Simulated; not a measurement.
## Nudged elastic band run: C₂H₇ClFGa

input.yaml

```yaml
crystal:
  periodic: [false, false, false]
  atoms:
    - { symbol: Ga, position_ang: [0.190818, -0.097914, 0.122981] }
    - { symbol: C, position_ang: [1.009531, 1.474699, -0.690695] }
    - { symbol: C, position_ang: [-0.709854, -1.69315, -0.546681] }
    - { symbol: Cl, position_ang: [0.909237, -0.402178, 2.255179] }
    - { symbol: H, position_ang: [-0.870966, 0.574822, 2.088952] }
    - { symbol: F, position_ang: [-1.424446, 0.846885, 1.354841] }
    - { symbol: H, position_ang: [0.330204, 1.937, -1.422339] }
    - { symbol: H, position_ang: [1.934273, 1.189747, -1.216563] }
    - { symbol: H, position_ang: [1.267324, 2.214786, 0.079714] }
    - { symbol: H, position_ang: [0.038367, -2.454675, -0.816777] }
    - { symbol: H, position_ang: [-1.360829, -2.117644, 0.230864] }
    - { symbol: H, position_ang: [-1.313656, -1.472378, -1.439477] }
basis:
  gaussian: { orbitals: def2-SVP }
hamiltonian:
  xc: pbe0
  dispersion: d4
neb:
  order_check: false
  images: 9
  f_tol: 0.03
  max_iterations: 60
  final_atoms:
    - { symbol: Ga, position_ang: [-0.39393194, -0.59718741, 1.03146614] }
    - { symbol: C, position_ang: [0.73615586, 1.722332, -0.45107596] }
    - { symbol: C, position_ang: [-0.68204901, -1.80579801, -0.45624078] }
    - { symbol: Cl, position_ang: [1.28689574, -0.61095714, 2.36465807] }
    - { symbol: H, position_ang: [-0.18463576, 1.80757045, 0.14658084] }
    - { symbol: F, position_ang: [-1.64913248, 0.51602834, 1.56024392] }
    - { symbol: H, position_ang: [0.70357715, 2.48854672, -1.23772891] }
    - { symbol: H, position_ang: [0.8113953, 0.73975108, -0.94481868] }
    - { symbol: H, position_ang: [1.61147472, 1.8760017, 0.1926646] }
    - { symbol: H, position_ang: [0.2763994, -2.13382242, -0.8816865] }
    - { symbol: H, position_ang: [-1.22836043, -2.69082747, -0.09507711] }
    - { symbol: H, position_ang: [-1.28778555, -1.31163784, -1.22898663] }
  initial_path:
    images:
      - { positions_ang: [[0.190818, -0.097914, 0.122981], [1.009531, 1.474699, -0.690695], [-0.709854, -1.69315, -0.546681], [0.909237, -0.402178, 2.255179], [-0.870966, 0.574822, 2.088952], [-1.424446, 0.846885, 1.354841], [0.330204, 1.937, -1.422339], [1.934273, 1.189747, -1.216563], [1.267324, 2.214786, 0.079714], [0.038367, -2.454675, -0.816777], [-1.360829, -2.117644, 0.230864], [-1.313656, -1.472378, -1.439477]] }
      - { positions_ang: [[0.19173292, -0.16504375, 0.22641558], [0.95114582, 1.49752847, -0.61915792], [-0.71524567, -1.72687545, -0.52810348], [1.02422973, -0.45470593, 2.25661916], [-0.78379774, 0.71529702, 1.74931605], [-1.41639708, 0.86311158, 1.29519383], [0.29762706, 2.00261607, -1.33648051], [1.83432152, 1.16845051, -1.1719471], [1.27785454, 2.20932133, 0.13496406], [0.02170318, -2.49344074, -0.80542333], [-1.39284381, -2.15555956, 0.21726636], [-1.29032747, -1.46069953, -1.4186637]] }
      - { positions_ang: [[0.19264784, -0.23217351, 0.32985015], [0.89276065, 1.52035793, -0.54762085], [-0.72063735, -1.7606009, -0.50952595], [1.13922247, -0.50723387, 2.25805932], [-0.69662947, 0.85577203, 1.4096801], [-1.40834817, 0.87933816, 1.23554666], [0.26505012, 2.06823213, -1.25062202], [1.73437004, 1.14715402, -1.1273312], [1.28838509, 2.20385665, 0.19021412], [0.00503935, -2.53220647, -0.79406965], [-1.42485861, -2.19347512, 0.20366872], [-1.26699895, -1.44902106, -1.3978504]] }
      - { positions_ang: [[0.19356275, -0.29930326, 0.43328473], [0.83437547, 1.5431874, -0.47608377], [-0.72602902, -1.79432635, -0.49094843], [1.2542152, -0.5597618, 2.25949948], [-0.60946121, 0.99624705, 1.07004415], [-1.40029925, 0.89556474, 1.17589949], [0.23247318, 2.1338482, -1.16476354], [1.63441855, 1.12585754, -1.08271531], [1.29891563, 2.19839198, 0.24546418], [-0.01162447, -2.57097221, -0.78271598], [-1.45687342, -2.23139068, 0.19007108], [-1.24367042, -1.43734259, -1.3770371]] }
      - { positions_ang: [[0.19447767, -0.36643301, 0.53671931], [0.77599029, 1.56601686, -0.4045467], [-0.73142069, -1.8280518, -0.4723709], [1.36920793, -0.61228974, 2.26093964], [-0.52229295, 1.13672206, 0.7304082], [-1.39225033, 0.91179132, 1.11625232], [0.19989624, 2.19946426, -1.07890505], [1.53446707, 1.10456105, -1.03809941], [1.30944617, 2.1929273, 0.30071424], [-0.02828829, -2.60973795, -0.77136231], [-1.48888822, -2.26930624, 0.17647344], [-1.2203419, -1.42566412, -1.3562238]] }
      - { positions_ang: [[0.19539259, -0.43356276, 0.64015389], [0.71760511, 1.58884633, -0.33300962], [-0.73681237, -1.86177725, -0.45379338], [1.48420067, -0.66481767, 2.2623798], [-0.43512468, 1.27719708, 0.39077225], [-1.38420142, 0.9280179, 1.05660515], [0.1673193, 2.26508033, -0.99304656], [1.43451559, 1.08326456, -0.99348351], [1.31997672, 2.18746263, 0.35596431], [-0.04495211, -2.64850369, -0.76000864], [-1.52090303, -2.30722181, 0.1628758], [-1.19701337, -1.41398565, -1.3354105]] }
      - { positions_ang: [[0.07752768, -0.46628769, 0.71841634], [0.72131526, 1.61554346, -0.35662289], [-0.7258597, -1.8505814, -0.45428286], [1.44473968, -0.65404557, 2.28283546], [-0.3850269, 1.38327175, 0.34193397], [-1.43718763, 0.84561998, 1.1573329], [0.27457087, 2.30977361, -1.04198303], [1.30989153, 1.01456187, -0.98375054], [1.37827632, 2.12517044, 0.32330436], [0.01931819, -2.54556743, -0.78434421], [-1.46239451, -2.38394294, 0.11128522], [-1.2151678, -1.39351609, -1.31412572]] }
      - { positions_ang: [[-0.04033722, -0.49901262, 0.79667879], [0.72502541, 1.6422406, -0.38023616], [-0.71490702, -1.83938555, -0.45477234], [1.4052787, -0.64327346, 2.30329111], [-0.33492911, 1.48934643, 0.29309569], [-1.49017384, 0.76322207, 1.25806066], [0.38182244, 2.35446689, -1.0909195], [1.18526748, 0.94585917, -0.97401758], [1.43657592, 2.06287826, 0.29064442], [0.08358849, -2.44263118, -0.80867978], [-1.40388599, -2.46066407, 0.05969464], [-1.23332224, -1.37304652, -1.29284095]] }
      - { positions_ang: [[-0.15820213, -0.53173755, 0.87494124], [0.72873556, 1.66893773, -0.40384943], [-0.70395435, -1.82818971, -0.45526182], [1.36581771, -0.63250135, 2.32374676], [-0.28483133, 1.5954211, 0.24425741], [-1.54316006, 0.68082416, 1.35878841], [0.48907401, 2.39916017, -1.13985597], [1.06064342, 0.87715647, -0.96428461], [1.49487552, 2.00058607, 0.25798448], [0.14785879, -2.33969493, -0.83301535], [-1.34537747, -2.5373852, 0.00810405], [-1.25147667, -1.35257696, -1.27155617]] }
      - { positions_ang: [[-0.27606704, -0.56446248, 0.95320369], [0.73244571, 1.69563487, -0.42746269], [-0.69300168, -1.81699386, -0.4557513], [1.32635672, -0.62172924, 2.34420241], [-0.23473354, 1.70149578, 0.19541912], [-1.59614627, 0.59842625, 1.45951616], [0.59632558, 2.44385345, -1.18879244], [0.93601936, 0.80845378, -0.95455165], [1.55317512, 1.93829389, 0.22532454], [0.2121291, -2.23675868, -0.85735092], [-1.28686895, -2.61410634, -0.04348653], [-1.26963111, -1.3321074, -1.2502714]] }
      - { positions_ang: [[-0.39393194, -0.59718741, 1.03146614], [0.73615586, 1.722332, -0.45107596], [-0.68204901, -1.80579801, -0.45624078], [1.28689574, -0.61095714, 2.36465807], [-0.18463576, 1.80757045, 0.14658084], [-1.64913248, 0.51602834, 1.56024392], [0.70357715, 2.48854672, -1.23772891], [0.8113953, 0.73975108, -0.94481868], [1.61147472, 1.8760017, 0.1926646], [0.2763994, -2.13382242, -0.8816865], [-1.22836043, -2.69082747, -0.09507711], [-1.28778555, -1.31163784, -1.22898663]] }
```

Run as:

```bash
$ dft run input.yaml --threads 4 --pin off --max-ram 5120MiB --backend cpu --events-out ev --progress --plain --runs-dir out
```

Output, in part (warnings, iteration lines, the closing report on the highest movable image, with atoms numbered from 0):

```
NEB end point (image 0): max|allowed force component| = 1.379e-2 eV/Å (the criterion of neb.relax_end_points is 1.000e-2)
NEB end point (image 10): max|allowed force component| = 1.920e-2 eV/Å (the criterion of neb.relax_end_points is 1.000e-2)
NEB iter   1: max|band force component| = 2.436e1 eV/Å  barrier→ = 3.1176 eV  barrier← = 3.7739 eV  Δτ_max = 0.2000 Å  (286 SCF iters)
NEB iter   2: max|band force component| = 2.101e0 eV/Å  barrier→ = 0.9160 eV  barrier← = 1.5723 eV  Δτ_max = 0.1893 Å  (262 SCF iters)
NEB iter   3: max|band force component| = 1.311e0 eV/Å  barrier→ = 0.8078 eV  barrier← = 1.4641 eV  Δτ_max = 0.1995 Å  (260 SCF iters)
NEB iter   4: max|band force component| = 1.342e0 eV/Å  barrier→ = 0.7744 eV  barrier← = 1.4307 eV  Δτ_max = 0.0997 Å  (259 SCF iters)
NEB iter   5: max|band force component| = 4.300e-1 eV/Å  barrier→ = 0.5769 eV  barrier← = 1.2332 eV  CI = image 5  Δτ_max = 0.1979 Å  (259 SCF iters)
NEB iter   6: max|band force component| = 8.861e-1 eV/Å  barrier→ = 0.6795 eV  barrier← = 1.3358 eV  CI = image 5  Δτ_max = 0.0998 Å  (251 SCF iters)
NEB iter   7: max|band force component| = 3.829e-1 eV/Å  barrier→ = 0.7390 eV  barrier← = 1.3953 eV  CI = image 5  Δτ_max = 0.1457 Å  (247 SCF iters)
NEB iter   8: max|band force component| = 1.821e-1 eV/Å  barrier→ = 0.7442 eV  barrier← = 1.4006 eV  CI = image 5  Δτ_max = 0.0502 Å  (248 SCF iters)
NEB iter   9: max|band force component| = 7.749e-2 eV/Å  barrier→ = 0.7411 eV  barrier← = 1.3975 eV  CI = image 5  Δτ_max = 0.0617 Å  (255 SCF iters)
NEB iter  10: max|band force component| = 4.004e-2 eV/Å  barrier→ = 0.7389 eV  barrier← = 1.3952 eV  CI = image 5  Δτ_max = 0.0315 Å  (245 SCF iters)
NEB iter  11: max|band force component| = 6.467e-2 eV/Å  barrier→ = 0.7378 eV  barrier← = 1.3941 eV  CI = image 5  Δτ_max = 0.0158 Å  (249 SCF iters)
NEB iter  12: max|band force component| = 4.733e-2 eV/Å  barrier→ = 0.7375 eV  barrier← = 1.3938 eV  CI = image 5  Δτ_max = 0.0158 Å  (223 SCF iters)
NEB iter  13: max|band force component| = 3.396e-2 eV/Å  barrier→ = 0.7370 eV  barrier← = 1.3933 eV  CI = image 5  Δτ_max = 0.0316 Å  (215 SCF iters)
NEB iter  14: max|band force component| = 7.758e-2 eV/Å  barrier→ = 0.7359 eV  barrier← = 1.3922 eV  CI = image 5  Δτ_max = 0.0158 Å  (249 SCF iters)
NEB iter  15: max|band force component| = 2.426e-2 eV/Å  barrier→ = 0.7353 eV  barrier← = 1.3917 eV  CI = image 5  Δτ_max = 0.0316 Å  (224 SCF iters)
NEB iter  16: max|band force component| = 1.119e-1 eV/Å  barrier→ = 0.7341 eV  barrier← = 1.3904 eV  CI = image 5  Δτ_max = 0.0634 Å  (28 SCF iters)
NEB iter  17: max|band force component| = 1.087e-1 eV/Å  barrier→ = 0.7319 eV  barrier← = 1.3882 eV  CI = image 5  Δτ_max = 0.0635 Å  (248 SCF iters)
NEB iter  18: max|band force component| = 1.081e-1 eV/Å  barrier→ = 0.7293 eV  barrier← = 1.3856 eV  CI = image 5  Δτ_max = 0.0631 Å  (253 SCF iters)
NEB iter  19: max|band force component| = 8.818e-2 eV/Å  barrier→ = 0.7269 eV  barrier← = 1.3833 eV  CI = image 5  Δτ_max = 0.0634 Å  (253 SCF iters)
NEB iter  20: max|band force component| = 9.451e-2 eV/Å  barrier→ = 0.7246 eV  barrier← = 1.3809 eV  CI = image 5  Δτ_max = 0.0633 Å  (255 SCF iters)
NEB iter  21: max|band force component| = 8.830e-2 eV/Å  barrier→ = 0.7224 eV  barrier← = 1.3788 eV  CI = image 5  Δτ_max = 0.0937 Å  (254 SCF iters)
NEB iter  22: max|band force component| = 7.294e-2 eV/Å  barrier→ = 0.7204 eV  barrier← = 1.3767 eV  CI = image 5  Δτ_max = 0.0975 Å  (254 SCF iters)
NEB iter  23: max|band force component| = 1.078e-1 eV/Å  barrier→ = 0.7187 eV  barrier← = 1.3750 eV  CI = image 5  Δτ_max = 0.0490 Å  (256 SCF iters)
NEB iter  24: max|band force component| = 5.890e-2 eV/Å  barrier→ = 0.7174 eV  barrier← = 1.3737 eV  CI = image 5  Δτ_max = 0.0490 Å  (254 SCF iters)
NEB iter  25: max|band force component| = 2.271e-2 eV/Å  barrier→ = 0.7162 eV  barrier← = 1.3725 eV  CI = image 5  Δτ_max = 0.0371 Å  (251 SCF iters)
NEB iter  26: max|band force component| = 1.359e-1 eV/Å  barrier→ = 0.7155 eV  barrier← = 1.3718 eV  CI = image 5  Δτ_max = 0.0974 Å  (28 SCF iters)
NEB iter  27: max|band force component| = 4.271e-2 eV/Å  barrier→ = 0.7148 eV  barrier← = 1.3712 eV  CI = image 5  Δτ_max = 0.1238 Å  (255 SCF iters)
NEB iter  28: max|band force component| = 1.273e-1 eV/Å  barrier→ = 0.7143 eV  barrier← = 1.3707 eV  CI = image 5  Δτ_max = 0.0625 Å  (254 SCF iters)
NEB iter  29: max|band force component| = 1.452e-1 eV/Å  barrier→ = 0.7139 eV  barrier← = 1.3702 eV  CI = image 5  Δτ_max = 0.0312 Å  (247 SCF iters)
NEB iter  30: max|band force component| = 6.959e-2 eV/Å  barrier→ = 0.7135 eV  barrier← = 1.3699 eV  CI = image 5  Δτ_max = 0.0624 Å  (250 SCF iters)
NEB iter  31: max|band force component| = 6.081e-2 eV/Å  barrier→ = 0.7133 eV  barrier← = 1.3696 eV  CI = image 5  Δτ_max = 0.0626 Å  (255 SCF iters)
NEB iter  32: max|band force component| = 1.155e-1 eV/Å  barrier→ = 0.7131 eV  barrier← = 1.3694 eV  CI = image 5  Δτ_max = 0.0311 Å  (258 SCF iters)
NEB iter  33: max|band force component| = 4.686e-2 eV/Å  barrier→ = 0.7130 eV  barrier← = 1.3693 eV  CI = image 5  Δτ_max = 0.0623 Å  (251 SCF iters)
NEB iter  34: max|band force component| = 5.970e-2 eV/Å  barrier→ = 0.7130 eV  barrier← = 1.3693 eV  CI = image 5  Δτ_max = 0.0311 Å  (250 SCF iters)
NEB iter  35: max|band force component| = 5.771e-2 eV/Å  barrier→ = 0.7130 eV  barrier← = 1.3693 eV  CI = image 5  Δτ_max = 0.0311 Å  (246 SCF iters)
NEB iter  36: max|band force component| = 3.533e-2 eV/Å  barrier→ = 0.7130 eV  barrier← = 1.3693 eV  CI = image 5  Δτ_max = 0.0311 Å  (222 SCF iters)
NEB iter  37: max|band force component| = 3.012e-2 eV/Å  barrier→ = 0.7130 eV  barrier← = 1.3693 eV  CI = image 5  Δτ_max = 0.0622 Å  (226 SCF iters)
NEB iter  38: max|band force component| = 2.229e-2 eV/Å  barrier→ = 0.7130 eV  barrier← = 1.3693 eV  CI = image 5  Δτ_max = 0.0000 Å  (463 SCF iters)
Total energy: -69777.09144620 eV, -2564.2608140365 hartree
Atom 0 at     0.022848    -0.312109     0.629588 Å, force    -0.000060    -0.000070     0.000378 eV/Å
Atom 1 at     0.702618     1.442891    -0.372993 Å, force     0.000094    -0.000138     0.000066 eV/Å
Atom 2 at    -0.597731    -1.820221    -0.426992 Å, force    -0.000029    -0.000047     0.000086 eV/Å
Atom 3 at     1.132019    -0.532162     2.471580 Å, force    -0.000061     0.000037     0.000005 eV/Å
Atom 4 at    -0.534309     1.441626     0.350446 Å, force    -0.000092    -0.000035    -0.000295 eV/Å
Atom 5 at    -1.414453     1.035390     0.977016 Å, force     0.000045     0.000135    -0.000222 eV/Å
Atom 6 at     0.394481     2.506968    -0.371249 Å, force     0.000105     0.000053     0.000249 eV/Å
Atom 7 at     0.731590     1.137841    -1.428963 Å, force    -0.000200     0.000002     0.000048 eV/Å
Atom 8 at     1.716492     1.456341     0.054878 Å, force     0.000093     0.000024    -0.000163 eV/Å
Atom 9 at     0.257603    -2.411308    -0.786072 Å, force     0.000023     0.000104    -0.000223 eV/Å
Atom 10 at    -1.229584    -2.471593     0.194284 Å, force     0.000179    -0.000116    -0.000006 eV/Å
Atom 11 at    -1.181572    -1.473663    -1.291524 Å, force    -0.000097     0.000052     0.000076 eV/Å
Dipole moment:     0.054013     0.082020    -0.647869 e Å
```

The run converged. The band force fell under the threshold earlier too, but the program's further tests of the path sent the band on. A structure lower than the last end lies on the path between it and the top, so the climb from that side starts below the end, which may itself be a saddle point or a shallow side well. A vibrational analysis at the climbing image gives one clearly imaginary mode, 986i cm⁻¹: a first-order saddle point. The orbitals stay closed-shell, which can raise the energy where a bond breaks towards radicals; this wasn't checked here.

Final band (atoms are numbered from 1 in the order of the input):

```json
{"image": "0", "path coordinate (Å)": "0.00", "energy (eV)": "0.00", "Ga1–C2 (Å)": "1.95", "H5–F6 (Å)": "0.96", "C2–H5 (Å)": "3.47"}
{"image": "1", "path coordinate (Å)": "1.04", "energy (eV)": "0.00", "Ga1–C2 (Å)": "1.95", "H5–F6 (Å)": "0.96", "C2–H5 (Å)": "3.48"}
{"image": "2", "path coordinate (Å)": "2.07", "energy (eV)": "0.00", "Ga1–C2 (Å)": "1.95", "H5–F6 (Å)": "0.96", "C2–H5 (Å)": "3.48"}
{"image": "3", "path coordinate (Å)": "3.11", "energy (eV)": "0.21", "Ga1–C2 (Å)": "1.96", "H5–F6 (Å)": "0.93", "C2–H5 (Å)": "3.05"}
{"image": "4", "path coordinate (Å)": "4.14", "energy (eV)": "0.31", "Ga1–C2 (Å)": "1.98", "H5–F6 (Å)": "0.93", "C2–H5 (Å)": "2.33"}
{"image": "5", "path coordinate (Å)": "5.18", "energy (eV)": "0.71", "Ga1–C2 (Å)": "2.13", "H5–F6 (Å)": "1.15", "C2–H5 (Å)": "1.43"}
{"image": "6", "path coordinate (Å)": "5.80", "energy (eV)": "-0.24", "Ga1–C2 (Å)": "2.47", "H5–F6 (Å)": "1.72", "C2–H5 (Å)": "1.12"}
{"image": "7", "path coordinate (Å)": "6.43", "energy (eV)": "-0.62", "Ga1–C2 (Å)": "2.86", "H5–F6 (Å)": "2.15", "C2–H5 (Å)": "1.10"}
{"image": "8", "path coordinate (Å)": "7.05", "energy (eV)": "-0.66", "Ga1–C2 (Å)": "2.97", "H5–F6 (Å)": "2.44", "C2–H5 (Å)": "1.10"}
{"image": "9", "path coordinate (Å)": "7.68", "energy (eV)": "-0.66", "Ga1–C2 (Å)": "2.98", "H5–F6 (Å)": "2.45", "C2–H5 (Å)": "1.10"}
{"image": "10", "path coordinate (Å)": "8.31", "energy (eV)": "-0.66", "Ga1–C2 (Å)": "2.98", "H5–F6 (Å)": "2.41", "C2–H5 (Å)": "1.10"}
```

The run took 22 min on 4 threads of Arm Neoverse N1, with other jobs on the host, peak memory 0.37 GiB.
